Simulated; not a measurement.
Results of a calculation; reference values are marked as such.
Coherent X-ray form factor from a spherical all-electron density. Code: a radial shooting solver on a logarithmic mesh with Libxc functionals. Model: scalar-relativistic Kohn-Sham, LDA (Slater exchange, Perdew-Wang correlation), spin-polarised, spherical densities, finite nucleus; Fermi nuclear charge, rms radius of each element as measured or else 0.836 A^(1/3) + 0.57 fm.

| sin(theta)/lambda (1/angstrom) | f0 (electrons) |
|---|---|
| 0.05 | 94.345 |
| 0.1 | 90.429 |
| 0.15 | 85.785 |
| 0.2 | 81.058 |
| 0.25 | 76.433 |
| 0.3 | 72.033 |
| 0.4 | 64.227 |
| 0.5 | 57.782 |
| 0.6 | 52.406 |
| 0.8 | 43.839 |
| 1 | 37.339 |
| 1.25 | 31.088 |
| 1.5 | 26.083 |
| 2 | 18.855 |

The species is in the configuration that NIST lists as its ground one. Which atom or ion scatters so?

Answer. Neutral curium, [Hg] 5f7 6p(up 3, down 3) 6d1 7s2. Extrapolating in s^2 from the first two rows gives f0(0) = 95.6, near the electron count 96; among species with that count, the fall with angle is slower the higher Z, and the table is that of Z = 96; from so few rows the species is fixed only to a neighbour or two.

Time and hardware: the calculation behind this took 0.27 s of wall time on one thread (processor not recorded).
